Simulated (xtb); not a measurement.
xtb input:

```bash
xtb mol.xyz --gfn 2 --ohess tight --chrg 1 --uhf 0
```
mol.xyz:
```
4

S     -0.96463102    -0.61292511     0.18666160
S      0.93941292    -0.62057026     0.20196971
O      1.64905324     0.73342062     0.14925202
H     -1.60547078     0.45345822    -0.51104466
```

### Question
Which total energy does the run end on?

### Answer
-10.57071 Eh (GFN2-xTB).

It need not be the lowest isomer of its formula.
